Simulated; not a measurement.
Problem. Ra IV, 85 electrons, occupied as [Hg] 6p5. Calculated with a radial shooting solver on a logarithmic mesh with Libxc functionals: Dirac Kohn-Sham, LDA (Slater exchange, Perdew-Wang correlation), spin-unpolarised, spherical densities, finite nucleus; open shells fill j = l - 1/2 first; Fermi nuclear charge, rms radius 5.7211 fm. Some entries of the table are withheld. Estimate them.

orbital  occ.  eigenvalue (hartree)  <r> (bohr)
1s1/2       2             -3816.297     0.01458
2s1/2       2             -701.4911     0.06050
2p1/2       2             -676.1869     0.04923
2p3/2       4             -563.3016     0.05891
3s1/2       2             -174.6397      0.1573
3p1/2       2                   (1)      0.1481
3p3/2       4                   (2)      0.1656
3d3/2       4             -118.3078      0.1432
3d5/2       6             -112.9750      0.1484
4s1/2       2             -43.47652      0.3440
4p1/2       2             -38.28660         (3)
4p3/2       4             -31.73658         (4)
4d3/2       4             -23.30852      0.3780
4d5/2       6             -22.09123      0.3891
4f5/2       6             -11.04665      0.3850
4f7/2       8             -10.74392      0.3907
5s1/2       2                   (5)      0.7320
5p1/2       2              -7.81654      0.7672
5p3/2       4              -6.36791      0.8490
5d3/2       4              -3.54205      0.9773
5d5/2       6              -3.33611       1.008
6s1/2       2              -2.13957       1.648
6p1/2       2              -1.60683       1.848
6p3/2       3              -1.37521       2.058

Solution. 
(1) 3p1/2 eigenvalue (hartree): -163.0030
(2) 3p3/2 eigenvalue (hartree): -137.3128
(3) 4p1/2 <r> (bohr): 0.3431
(4) 4p3/2 <r> (bohr): 0.3789
(5) 5s1/2 eigenvalue (hartree): -9.75647

The calculation behind this needed 0.23 s of wall time on one thread (processor not recorded).
